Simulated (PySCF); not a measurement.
Isomerisation enthalpies of C3H7I

**The experiment to reproduce.**

From CRC Handbook of Chemistry and Physics, for the gas at 298.15 K: enthalpy of formation of `CC(C)I` (isopropyl iodide) -40.3 kJ/mol; enthalpy of formation of `CCCI` -30 kJ/mol.

How close the calculation comes is told at the end.

Differences of these values give the isomerisation enthalpies. Geometries: PBE0-D3(BJ)/def2-SVP; runs in PySCF, gas phase, with a dispersion term only where the level names one. Total electronic energies (Eh):

```json
{"SMILES": "CC(C)I", "PBE0-D3(BJ)/def2-SVP": "-416.02627"}
{"SMILES": "CCCI", "PBE0-D3(BJ)/def2-SVP": "-416.02397"}
```

Zero-point and thermal terms are left out, so the computed numbers are electronic energies.

**Comparison with experiment**

Relative to `CC(C)I`, the lowest by measurement, in kJ/mol (measured: enthalpies at 298.15 K; computed: electronic energies):

```csv
SMILES,measured,PBE0-D3(BJ)/def2-SVP
CC(C)I,0.0,0.0
CCCI,10.3,6.0
```

Measured values: -40.3 kJ/mol (298.15 K; CRC Handbook of Chemistry and Physics) for the first row; the others come from the same table. Unsigned miss: PBE0-D3(BJ)/def2-SVP 4.3 kJ/mol. One conformer stands for `CCCI`, not necessarily the lowest, while the measurement averages over conformers. Where a level misses, the cause wasn't examined.

Time and hardware: of two timed runs behind this (PBE0-D3(BJ)/def2-SVP geometry optimisation; inputs of 11 atoms), the shorter took 32 s of wall time and the longer 33 s, on one thread of Arm Neoverse N1. The hosts were shared with other jobs, which can slow a run.
